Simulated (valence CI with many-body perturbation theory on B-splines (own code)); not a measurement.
# E1 transitions of Lv¹⁰²⁺

Calculated by valence CI with perturbative core correlation (CI+MBPT): four valence electrons over a frozen Dirac-Fock core [Ne], radial functions for each j: 11 s, 11 p, 10 d, 8 f, 5 g, 2 h, with the one-electron correlation potential Σ1, the two-electron term Σ2, the three-electron term Σ3, Breit, model QED; selected CI, second order for the rest, scaled by the run's own slope (own B-spline code, finite nucleus).

The last digits are not significant, and no measured levels were compared; by estimate large intervals hold to a few tenths of a per cent, small ones and those within an open d or f shell to about a per cent. Among the levels kept, up to 1100 cm⁻¹ of a level comes from second order outside the variational space, and about a tenth of that is noise between levels of different J, which matters for small intervals. The start configuration was taken from a lighter ion of the sequence.

Lines 151 to 200 of 556 in falling wavelength, among levels below 925.44 Ry, chosen from the strongest by gf and those to the six lowest levels. Wavelengths and rates use the calculated energies. Electric multipoles are in the length gauge, E1 and E2 with the static RPA response of the core. Weak lines are less certain than strong ones. Lines between different terms over intervals too small for the method are left out, as are lines whose strength nearly cancels. Where a level lies close to another of its J and parity, the split of strength between their lines is uncertain. The highest levels of a list are the least certain.

Levels are named by their leading jj configuration (3d3/2^4 stands for four electrons in 3d with j = 3/2), which in mixed levels can hold well under half, so a name can repeat and another be missing. Letters in brackets count levels of one name in rising energy.

```
λ vac (nm)                           Upper                           Lower   A (s⁻¹)  S (a.u.) with core polarisation  S without
    0.7525          (3s^2 3p1/2 4d3/2) J=2          (3s^2 3p1/2 4p1/2) J=1  4.85e+13                         5.10e-02   5.11e-02
    0.7494          (3s^2 3p1/2 4d3/2) J=1          (3s^2 3p1/2 4p1/2) J=1  1.69e+13                         1.06e-02   1.06e-02
    0.7315          (3s^2 3p1/2 4f5/2) J=2          (3s 3p1/2^2 4p1/2) J=1  2.84e+12                         2.74e-03   2.75e-03
    0.3721              (3s^2 3p3/2^2) J=2          (3s 3p1/2^2 3p3/2) J=1  3.63e+11                         4.62e-05   4.66e-05
    0.3681              (3s^2 3p3/2^2) J=0          (3s 3p1/2^2 3p3/2) J=1  3.88e+11                         9.54e-06   9.62e-06
    0.3677              (3s^2 3p3/2^2) J=2          (3s 3p1/2^2 3p3/2) J=2  1.47e+11                         1.80e-05   1.82e-05
    0.3148      (3s 3p3/2^2 3d5/2) J=4 [a]          (3s^2 3p3/2 3d5/2) J=3  3.32e+13                         4.61e-03   4.65e-03
    0.3136      (3s 3p3/2 3d3/2^2) J=3 [a]              (3s^2 3d3/2^2) J=2  1.18e+13                         1.25e-03   1.27e-03
    0.3130  (3s 3p1/2 3p3/2 3d3/2) J=2 [a]          (3s^2 3p1/2 3d3/2) J=2  5.02e+12                         3.80e-04   3.83e-04
    0.3126      (3s 3p3/2^2 3d3/2) J=3 [a]          (3s^2 3p3/2 3d3/2) J=2  5.78e+13                         6.10e-03   6.16e-03
    0.3124      (3s 3p1/2 3p3/2^2) J=2 [a]          (3s^2 3p1/2 3p3/2) J=2  3.53e+11                         2.65e-05   2.69e-05
    0.3122  (3s 3p1/2 3p3/2 3d5/2) J=2 [a]          (3s^2 3p1/2 3d5/2) J=2  2.88e+13                         2.16e-03   2.18e-03
    0.3119      (3s 3p3/2^2 3d3/2) J=2 [b]          (3s^2 3p3/2 3d3/2) J=1  4.86e+13                         3.64e-03   3.68e-03
    0.3119  (3s 3p1/2 3p3/2 3d3/2) J=1 [a]          (3s^2 3p1/2 3d3/2) J=2  3.22e+12                         1.44e-04   1.46e-04
    0.3117   (3p1/2 3p3/2^2 3d3/2) J=2 [b]  (3s 3p1/2 3p3/2 3d3/2) J=1 [d]  3.37e+13                         2.52e-03   2.54e-03
    0.3117  (3s 3p1/2 3p3/2 3d3/2) J=2 [a]          (3s 3p1/2^2 3p3/2) J=1  7.08e+12                         5.29e-04   5.34e-04
    0.3114      (3s 3p1/2 3p3/2^2) J=2 [a]          (3s^2 3p1/2 3p3/2) J=1  5.07e+13                         3.78e-03   3.81e-03
    0.3113          (3s 3p3/2^2 3d5/2) J=5          (3s^2 3p3/2 3d5/2) J=4  6.96e+13                         1.14e-02   1.15e-02
    0.3111  (3s 3p1/2 3p3/2 3d3/2) J=3 [a]          (3s^2 3p1/2 3d3/2) J=2  4.18e+12                         4.36e-04   4.40e-04
    0.3111  (3s 3p1/2 3p3/2 3d3/2) J=2 [c]          (3s^2 3p1/2 3d3/2) J=1  2.38e+13                         1.77e-03   1.79e-03
    0.3111   (3p1/2 3p3/2^2 3d3/2) J=2 [c]  (3s 3p1/2 3p3/2 3d3/2) J=1 [d]  3.64e+13                         2.70e-03   2.73e-03
    0.3109  (3s 3p1/2 3p3/2 3d3/2) J=0 [a]          (3s 3p1/2^2 3p3/2) J=1  3.01e+12                         4.47e-05   4.50e-05
    0.3108      (3s 3p3/2^2 3d5/2) J=4 [a]          (3s^2 3p3/2 3d5/2) J=4  4.94e+13                         6.59e-03   6.65e-03
    0.3107   (3p1/2 3p3/2^2 3d3/2) J=1 [a]  (3s 3p1/2 3p3/2 3d3/2) J=1 [b]  9.55e+13                         4.24e-03   4.28e-03
    0.3106   (3p1/2 3p3/2^2 3d3/2) J=3 [a]  (3s 3p1/2 3p3/2 3d3/2) J=2 [c]  1.40e+13                         1.45e-03   1.46e-03
    0.3105       (3p1/2 3p3/2^2 3d3/2) J=0  (3s 3p1/2 3p3/2 3d3/2) J=1 [c]  1.16e+14                         1.71e-03   1.73e-03
    0.3104          (3s 3p3/2^2 3d3/2) J=4          (3s^2 3p3/2 3d3/2) J=3  1.14e+14                         1.52e-02   1.53e-02
    0.3103   (3p1/2 3p3/2^2 3d3/2) J=3 [b]  (3s 3p1/2 3p3/2 3d3/2) J=2 [d]  1.47e+14                         1.51e-02   1.53e-02
    0.3100       (3p1/2 3p3/2^2 3d3/2) J=0  (3s 3p1/2 3p3/2 3d3/2) J=1 [b]  7.91e+13                         1.16e-03   1.18e-03
    0.3100  (3s 3p1/2 3p3/2 3d5/2) J=3 [b]          (3s^2 3p1/2 3d5/2) J=3  2.73e+13                         2.81e-03   2.83e-03
    0.3097   (3p1/2 3p3/2^2 3d3/2) J=3 [a]  (3s 3p1/2 3p3/2 3d3/2) J=3 [c]  1.19e+13                         1.22e-03   1.23e-03
    0.3096       (3p1/2 3p3/2^2 3d3/2) J=4  (3s 3p1/2 3p3/2 3d3/2) J=3 [c]  1.72e+13                         2.27e-03   2.29e-03
    0.3096          (3s 3p1/2 3p3/2^2) J=3          (3s^2 3p1/2 3p3/2) J=2  3.75e+13                         3.85e-03   3.88e-03
    0.3093   (3p1/2 3p3/2 3d3/2^2) J=2 [b]      (3s 3p1/2 3d3/2^2) J=1 [b]  7.56e+13                         5.52e-03   5.57e-03
    0.3092  (3s 3p1/2 3p3/2 3d5/2) J=4 [b]          (3s^2 3p1/2 3d5/2) J=3  1.51e+13                         1.98e-03   2.00e-03
    0.3092   (3p1/2 3p3/2^2 3d3/2) J=2 [a]  (3s 3p1/2 3p3/2 3d3/2) J=2 [b]  7.10e+13                         5.18e-03   5.23e-03
    0.3091             (3p1/2 3p3/2^3) J=1      (3s 3p1/2 3p3/2^2) J=1 [b]  1.41e+14                         6.18e-03   6.24e-03
    0.3090           (3p1/2^2 3p3/2^2) J=2          (3s^2 3p1/2 3d3/2) J=2  4.77e+12                         3.47e-04   3.51e-04
    0.3087  (3s 3p1/2 3p3/2 3d5/2) J=2 [b]          (3s^2 3p1/2 3d5/2) J=3  3.18e+13                         2.31e-03   2.33e-03
    0.3086   (3p1/2 3p3/2^2 3d3/2) J=1 [b]  (3s 3p1/2 3p3/2 3d3/2) J=0 [b]  1.02e+14                         4.46e-03   4.50e-03
    0.3085  (3s 3p1/2 3p3/2 3d3/2) J=2 [a]          (3s 3p1/2^2 3p3/2) J=2  1.28e+12                         9.30e-05   9.35e-05
    0.3085       (3p1/2 3p3/2^2 3d3/2) J=4  (3s 3p1/2 3p3/2 3d3/2) J=3 [b]  2.21e+14                         2.88e-02   2.91e-02
    0.3085   (3p1/2 3p3/2^2 3d3/2) J=1 [a]  (3s 3p1/2 3p3/2 3d3/2) J=2 [b]  4.04e+13                         1.75e-03   1.77e-03
    0.3084       (3p1/2 3p3/2 3d3/2^2) J=3          (3s 3p1/2 3d3/2^2) J=3  4.05e+13                         4.10e-03   4.14e-03
    0.3083      (3s 3p3/2^2 3d5/2) J=2 [a]          (3s^2 3p3/2 3d5/2) J=3  5.03e+13                         3.64e-03   3.67e-03
    0.3082      (3s 3p3/2^2 3d3/2) J=1 [b]          (3s^2 3p3/2 3d3/2) J=0  5.03e+13                         2.18e-03   2.21e-03
    0.3082       (3p1/2^2 3p3/2 3d5/2) J=4          (3s 3p1/2^2 3d5/2) J=3  5.11e+13                         6.64e-03   6.70e-03
    0.3082      (3s 3p3/2^2 3d5/2) J=1 [a]      (3s^2 3p3/2 3d5/2) J=2 [b]  7.12e+13                         3.09e-03   3.12e-03
    0.3082      (3s 3p3/2^2 3d5/2) J=3 [b]          (3s^2 3p3/2 3d5/2) J=3  1.34e+13                         1.35e-03   1.37e-03
    0.3082       (3p1/2 3p3/2 3d3/2^2) J=4          (3s 3p1/2 3d3/2^2) J=3  2.42e+14                         3.15e-02   3.18e-02
```

Timing: the calculation behind this took 2.2 min of wall time on one thread of Arm Neoverse V1. The host was shared with other jobs, which can slow a run.
